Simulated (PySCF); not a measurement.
Caution: the restricted solution is unstable towards spin-unrestricted or complex orbitals, so a lower solution exists.

Species: [Fe(NH3)4]2+ (charge 2, multiplicity 1).

### Question
What LUMO, mean distance from the central atom to its bonded neighbours and coordination number does PBE-D3(BJ)/def2-TZVP // PBE-D3(BJ)/def2-SVP run with PySCF give?

### Answer

```
Quantity                                                          Value
------------------------------------------------------------  ---------
LUMO                                                          -12.43 eV
mean distance from the central atom to its bonded neighbours    1.992 Å
coordination number                                                   4
```
